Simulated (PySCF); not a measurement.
Calculated NMR parameters of [SiH3]O[SiH2]O[SiH2]n1ccnc1

- Formula: C3H10N2O2Si3
- SMILES: [SiH3]O[SiH2]O[SiH2]n1ccnc1
- Point group of the computed structure: C1
- Degrees of unsaturation: 3
- Carbon signals: 3
- Proton signals: 6

Atoms are numbered as in `[SiH3:1][O:2][SiH2:3][O:4][SiH2:5][n:6]1[cH:7][cH:8][n:9][cH:10]1`; H(Xn) means a hydrogen on atom n.

All values are calculated (PySCF 2.14): PBE0-D3(BJ)/def2-SVP structure, σ from GIAO-KT3/pcSseg-1. Rapidly exchanging positions averaged, non-relativistic Hamiltonian, no solvent, a single conformation.

Referencing at the same level of theory: 1H (σref 31.32), 13C (σref 182.31), 29Si (σref 365.51) against TMS; NH3 for 15N (σref 262.01); 17O (σref 329.03) vs H2O.

```tsv
carbon	δC, type	δH (multiplicity)	HMBC from (2–3 bonds)	span of the C tensor (ppm)
C7	113.1, CH	7.05 (m)	H(C10), H(C8), H(Si5)	153
C8	128.5, CH	7.28 (m)	H(C10), H(C7)	142
C10	130.9, CH	7.33 (m)	H(C8), H(C7), H(Si5)	123
```

Other nuclei:
```csv
atoms,nucleus,environment,δ (ppm),σ (ppm)
H(Si5),1H,"hydrogen on a silicon bonded to N, O",5.39,25.93
H(Si3),1H,hydrogen on a silicon bonded to 2 O,5.02,26.30
H(Si1),1H,hydrogen on a silicon bonded to O,4.25,27.07
Si1,29Si,"silicon bonded to O, 3 H",-41.3,406.8
Si5,29Si,"silicon bonded to N, O, 2 H",-43.6,409.1
Si3,29Si,"silicon bonded to 2 O, 2 H",-48.8,414.3
N9,15N,pyridine-type nitrogen of an azole,283.8,-21.8
N6,15N,pyrrole-type ring nitrogen,192.3,69.7
O4,17O,oxygen bonded to 2 Si,79.4,249.6
O2,17O,oxygen bonded to 2 Si,44.5,284.5
```

1. Carbon types of the structure: 3 × CH, leaving 7 H on heteroatoms.
2. δC 130.9: aromatic CH between two ring heteroatoms.
3. δC 128.5, 113.1: aromatic CH next to a ring nitrogen.
4. δH 7.33: hydrogen on an aromatic CH between two ring heteroatoms; ring-current deshielding.
5. δH 7.28, 7.05: hydrogen on an aromatic CH next to a ring nitrogen; ring-current deshielding.
6. δH 5.39: hydrogen on a silicon bonded to N, O.

Shifts are as computed, not scaled to solution data. Of 1211 compounds with measured shifts, 218 miss one by over three times the rms of a fit or turn the order of signals round; such compounds aren't used in these exercises. Experimental scales use liquid or dissolved standards, which lie at an offset from isolated NH3 (liquid NH3: subtract about 20 ppm) and H2O (liquid H2O: subtract about 36 ppm). Unscaled 15N shifts of sp2 nitrogen come out 20 to 40 ppm too high even then. Multiplicities follow the n + 1 count of equivalent neighbours, as no J values were calculated; m marks all less simple cases, F and P coupling included.

The KT3/pcSseg-1 NMR shielding run behind this (20 atoms in its input) needed 80 s (wall time) on one thread (processor not recorded).
